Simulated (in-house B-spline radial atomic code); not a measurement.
PBEsol excitations of No2+

Method: PBEsol. Computed with an all-electron radial atomic-structure program (B-spline basis): linear response of the closed shell [Rn] 5f14 with the functional's adiabatic kernel; scalar-relativistic (spin-free one-electron X2C), finite nucleus, no spin-orbit coupling, no double excitations, S, P, D and F terms only; shells from n = 4 respond. Only terms of natural parity with L up to 3 were computed.

Spin-orbit coupling is strong here, so these LS terms don't match observed levels.

Command:
```bash
python run_td.py task.json out
```
Settings (radii: box in bohr, nucleus in fm):
```
Z                        102
electrons                100
configuration            [Rn] 5f14
hamiltonian              x2c
method                   pbesol
box_radius               29.48
rms_radius               5.89892
intervals                72
```

Run time, properties included: 13 s on 1 thread of Arm Neoverse N1 (shared host).

The lowest states, in the order of their Tamm-Dancoff energies; the method's threshold (minus the highest occupied level) is 20.748 eV. Labels give the largest channel, * marks a mixed state, and oscillator strengths are full-response dipole values. Semilocal kernels can invert the small singlet-triplet splittings of Rydberg terms. Energies in eV:

```tsv
state	full response	Tamm-Dancoff	oscillator strength
5f → 7s 3F	4.758	4.765	-
5f → 7s 1F	4.899	4.903	-
5f → 6d 3P	7.407	7.465	-
5f → 6d 3F	7.716	7.736	-
5f → 6d 1F	8.171	8.187	-
5f → 6d 1P	9.252	9.647	0.282
5f → 7p 3D	10.627	10.632	-
5f → 7p 1D	10.821	10.832	-
5f → 8s 3F	14.466	14.467	-
5f → 8s 1F	14.498	14.499	-
5f → 7d 3P	15.669	15.676	-
5f → 7d 3F	?	?	-
5f → 7d 1F	15.799	15.801	-
5f → 7d 1P	15.939	15.992	0.00564
5f → 8p 3D	16.170	16.171	-
5f → 8p 1D	?	?	-
5f → 6f 3S	16.812	16.815	-
```

Problem. Where does 5f → 8p 1D lie?

Solution. At 16.220 eV in full response, 16.222 eV in Tamm-Dancoff.

Problem. Where does 5f → 7d 3F lie?

Solution. At 15.729 eV in full response, 15.732 eV in Tamm-Dancoff.

Problem. How large is the singlet-triplet splitting of 5f → 7s (F terms) in Tamm-Dancoff?

Solution. 0.137 eV, from the unrounded values.

Problem. What polarisabilities and dispersion coefficient does the method give?

Solution. Dipole 8.715 bohr³, quadrupole 22.06 bohr⁵, C6 61.58 hartree·bohr⁶ for two such species.
